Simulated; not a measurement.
A set of 12 reactions (hydrolysis), with CCSD(T)/CBS values in kJ/mol:

```json
{"reaction": "`CC(F)CF` + H₂O → `CC(O)CF` + H–F", "ΔE": "-4.6"}
{"reaction": "`C[SiH](F)CCl` + H₂O → `C[SiH](O)F` + `CCl`", "ΔE": "-111.8"}
{"reaction": "`[OH][Al]([OH])[F]` + H₂O → `[OH][Al]([OH])[OH]` + H–F", "ΔE": "45.9"}
{"reaction": "`C[SiH2]C[SiH2]Cl` + H₂O → `C[SiH2]C[SiH2]O` + HCl", "ΔE": "13.3"}
{"reaction": "`[CH3][Sc]([NH2])[O][SiH3]` + H₂O → `[NH2][Sc]([OH])[O][SiH3]` + CH₄", "ΔE": "-198.0"}
{"reaction": "`CB(O)Br` + H₂O → `OB(O)Br` + CH₄", "ΔE": "-111.9"}
{"reaction": "`C[Te][SiH](N)F` + H₂O → `C[Te][SiH](O)F` + NH₃", "ΔE": "-39.7"}
{"reaction": "`C=C=C([SiH3])CCl` + H₂O → `C=C=C(O)[SiH3]` + `CCl`", "ΔE": "61.5"}
{"reaction": "`FC[SiH]([SiH3])Cl` + H₂O → `O[SiH](Cl)CF` + SiH₄", "ΔE": "-103.6"}
{"reaction": "`F[SiH2][O][GeH3]` + H₂O → `O[SiH2][O][GeH3]` + H–F", "ΔE": "44.8"}
{"reaction": "`[F][Sn]([F])([F])[Cl]` + H₂O → `[OH][Sn]([F])([F])[F]` + HCl", "ΔE": "58.5"}
{"reaction": "`C[O][Ti]([OH])([F])[F]` + H₂O → `[OH][Ti]([OH])([F])[F]` + CH₃OH", "ΔE": "22.8"}
```

Gas-phase electronic energies from the program, PBE0-D4/def2-TZVP geometries. CBS: MP2 limit from def2 TZ/QZ plus the TZ coupled-cluster correction, frozen cores. This one scheme is used for every species. Functionals use def2-TZVPP. B3LYP here is the variant with VWN-RPA as its local correlation; programs differ in this. Elements past krypton have def2 core potentials. For Br, Ge, Sc, Sn, Te, Ti outer-core shells are correlated without core-valence functions, which leaves a few kJ/mol of doubt a bond. Scalar relativity is left out up to krypton. Each species was taken in one conformer, which may not be the lowest.

Task: Give the mean, mean absolute and largest difference (level minus CCSD(T)/CBS, kJ/mol) for: PBE-D4, r2SCAN-D4, B3LYP-D4, ωB97X-V, ωB97M-V, B2PLYP, PBE, r2SCAN, PBE0, B3LYP, MP2/def2-TZVPP, CCSD/def2-TZVPP, SCS-MP2/def2-QZVPP, CCSD/CBS(def2). (Best estimate.)

Result: Computed: 
| level | mean | mean absolute | largest |
| --- | --- | --- | --- |
| PBE-D4 | 0.6 | 4.7 | 17.4 |
| r2SCAN-D4 | -3.3 | 4.7 | -13.0 |
| B3LYP-D4 | -3.1 | 4.6 | -12.0 |
| ωB97X-V | -3.3 | 4.6 | -12.4 |
| ωB97M-V | -3.0 | 4.0 | -9.0 |
| B2PLYP | -5.3 | 6.7 | -13.2 |
| PBE | -1.0 | 5.3 | -21.4 |
| r2SCAN | -3.8 | 5.5 | -15.1 |
| PBE0 | -0.9 | 4.2 | -15.7 |
| B3LYP | -5.7 | 8.5 | -23.2 |
| MP2/def2-TZVPP | -2.8 | 4.1 | -9.6 |
| CCSD/def2-TZVPP | -3.7 | 4.0 | -7.0 |
| SCS-MP2/def2-QZVPP | -2.8 | 3.4 | -11.4 |
| CCSD/CBS(def2) | -0.7 | 1.5 | -3.0 |

The largest T1 diagnostic in the set is 0.023, for `[OH][Ti]([OH])([F])[F]` (customary mark 0.02).

CCSD(T)/CBS is a level of theory with its own doubt, and the functionals carry their triple-zeta basis error, so these figures describe this set and don't rank the functionals.

Wall-clock times of runs on species here (2 to 15 atoms): PBE-D4/def2-TZVPP single point (32 runs), 0.2 to 7.5 s each on 2 to 4 threads, plus one NVIDIA H100 GPU for 6 of the runs; wB97X-V/def2-TZVPP single point (32 runs), 0.4 to 14 s each on 2 to 4 threads, plus one NVIDIA H100 GPU for 6 of the runs; CCSD(T)/def2-QZVPP single point (8 runs), 0.75 to 87 s each on 2 threads; PBE0-D4/def2-TZVP vibrational analysis (22 runs), 0.8 s to 1.8 min each on 2 to 4 threads, plus one NVIDIA H100 GPU for 3 of the runs. They ran on various AMD EPYC, Arm Neoverse and Intel Xeon processors (where recorded). Some hosts and some GPUs were shared with other jobs. The program was a development build.
